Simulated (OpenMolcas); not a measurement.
V3+ (d2) in a complex was computed by SS-CASPT2, IPEA 0.25 Eh, imaginary shift 0.1 Eh with the d shell active (OpenMolcas, ANO-RCC-VTZP on the metal). Its lowest spin-free states, and all those of the highest spin:

| 2S+1 | Degeneracy | E (cm-1) |
| --- | --- | --- |
| 3 | 2 | 0 |
| 3 | 1 | 440 |
| 3 | 2 | 3140 |
| 1 | 1 | 7580 |
| 1 | 2 | 8960 |
| 1 | 2 | 9540 |
| 3 | 2 | 12450 |
| 3 | 1 | 12630 |
| 1 | 2 | 14570 |
| 1 | 2 | 17160 |
| 1 | 2 | 23040 |
| 3 | 2 | 26940 |

Is the site octahedral, tetrahedral or cube-like, axial, or of lower symmetry?

The states with 2S+1 = 3 have orbital degeneracies 2, 1, 2, 2, 1, 2. There are pairs but no triples, so the site is axial: not cubic, but with a proper or improper axis of order three or more. The run had V3+ with 2 ligands (hydrogen cyanide (N-bound)) in linear coordination (D∞h) at 1.76 Å. Ligand basis ANO-RCC-VDZP.

Roots that are degenerate in the reference are averaged as groups; the widest CASPT2 spread within a group is 49 cm-1 (the 2-fold group of multiplicity 1 near 17200 cm-1 above the lowest state of its run). Shifts and gaps below about the spread of the groups concerned are not significant. The least metal-like active orbital is 74 % on the metal (Löwdin) and no ligand orbital is active, so the numbers are rough. Ligand-to-metal charge-transfer states are missing. With no ligand orbital active B as a rule stays too high, so bands that hang on it stand too high and its fall with covalency is understated. No π* orbital is active, which lowers the field, and the bond length is a model value, so 10Dq can be off either way by tens of per cent, and charge-transfer states below the high d-d states are missing. No measured value stands beside these numbers; the geometry was imposed, not optimised, and the real ion may take another.

Run time: the OpenMolcas run behind this (7 atoms in its input) took 35 s (wall time) on one thread of Arm Neoverse V2. The command was `OMP_NUM_THREADS=1 MOLCAS_MEM=2457 MOLCAS_PROJECT=a pymolcas a.inp > a.log`. The host was shared with other jobs.
